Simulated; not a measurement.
`N#[C][GeH2][SH]` + H₂ → `[SH][GeH3]` + `C#N` at 700 K and 1 bar (hydrogenolysis of a Ge–C bond).

Isolated molecules relaxed with PBE0-D4/def2-TZVP; ΔE leaves out vibrations. CBS: MP2 limit from def2 TZ/QZ plus the TZ coupled-cluster correction, frozen cores. This one scheme is used for every species. For Ge outer-core shells are correlated without core-valence functions, which leaves a few kJ/mol of doubt a bond. Scalar relativity is left out up to krypton. One conformer a species, not always the lowest.

```json
{"species": "`N#[C][GeH2][SH]`", "CCSD(T)/CBS energy (Eh)": "-2568.44773", "H − E (kJ/mol)": "151.1", "S (J/(mol·K))": "426.2"}
{"species": "H₂", "CCSD(T)/CBS energy (Eh)": "-1.17544", "H − E (kJ/mol)": "46.8", "S (J/(mol·K))": "155.3"}
{"species": "`[SH][GeH3]`", "CCSD(T)/CBS energy (Eh)": "-2476.30083", "H − E (kJ/mol)": "133.1", "S (J/(mol·K))": "357.0"}
{"species": "`C#N`", "CCSD(T)/CBS energy (Eh)": "-93.32098", "H − E (kJ/mol)": "68.7", "S (J/(mol·K))": "235.2"}
```

H − E and S are ideal-gas, rigid-rotor, harmonic terms from PBE0-D4/def2-TZVP, for one conformer and one mirror image of each species. For small species the MP2-based limit differs from directly extrapolated CCSD(T) by up to some mEh (0.8 for H₂); such offsets cancel only in part. 1 Eh = 2625.50 kJ/mol, R = 8.31446 J/(mol·K).

By hand: ΔE, ΔH, ΔS and ΔG.

ΔE = (-2476.30083) + (-93.32098) − (-2568.44773) − (-1.17544) = 0.00136 Eh = 3.6 kJ/mol. Δ(H − E) = 133.1 + 68.7 − 151.1 − 46.8 = 3.9, so ΔH = 7.5 kJ/mol. ΔS = 357.0 + 235.2 − 426.2 − 155.3 = 10.7 J/(mol·K). ΔG = 7.5 − 700 × (10.7)/1000 = 0.0 kJ/mol.

By hand: the equilibrium constant, and the temperature at which ΔG would vanish if ΔH and ΔS stayed fixed.

log₁₀ K = −ΔG/(RT ln 10) = 0.0. ΔG = 0 at ΔH/ΔS = 701 K, though so small a ΔH makes that figure unsure.

TΔS isn't small against ΔH here. The sign of ΔG lies within the doubt. A doubt of 5 kJ/mol in ΔE shifts log₁₀ K by 0.4 here. Other conformers and mirror images would add mixing entropy, several J/(mol·K) or more a flexible species. These are equilibria of isolated gas molecules and say nothing of rates. Largest T1 diagnostic: 0.014 (customary marks: 0.02 for closed shells, 0.045 for open ones).

Wall times of runs on species here (2 to 7 atoms): PBE0-D4/def2-TZVP relaxation (4 runs), 0.15 to 15 s each; PBE0-D4/def2-TZVP vibrational analysis (4 runs), 0.15 to 61 s each. They ran on 2 threads of Intel Xeon 6975P-C (where recorded). Some hosts were shared with other jobs. The program was a development build.
